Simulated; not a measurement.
Reactions of C₆H₁₂ (`C/C=C\CCC`).

Computed with an electronic-structure code on PBE0-D4/def2-TZVP structures; ΔE is electronic, products minus reactants. CBS: MP2 limit from def2 TZ/QZ plus the TZ coupled-cluster correction, frozen cores. Double bonds are as drawn, so ΔE can hold a change between cis and trans. Elements past krypton have def2 core potentials. For I outer-core shells are correlated without core-valence functions, which leaves a few kJ/mol of doubt a bond. One conformer a species, not always the lowest.

(1) Order these by ΔE at CCSD(T)/CBS, lowest first. (Best estimate.)
A. `C/C=C\CCC` + `[OH][AlH][I]` → `CC[O][AlH][I]` + `C/C=C\C`
B. `C/C=C\CCC` + `C[SiH2]SS` → `C[SiH2]SSC` + `C/C=C\CC`
C. `C/C=C\CCC` + `[CH3][Al]([OH])[F]` → `C[O][Al]([CH3])[F]` + `C/C=C\CC`

Largest T1 diagnostic: 0.012, for `C[O][Al]([CH3])[F]`.

## Answers

(1) B (-0.04 eV), A (+0.47 eV), C (+0.66 eV).

Wall times of runs on species here: PBE0-D4/def2-TZVP vibrational analysis (7 runs), 38 s to 4.2 min each. They ran on 2 to 4 threads of various AMD EPYC, Arm Neoverse and Intel Xeon processors (where recorded), plus one NVIDIA H100 GPU for one of the runs. Some shared hosts and GPUs; development build.
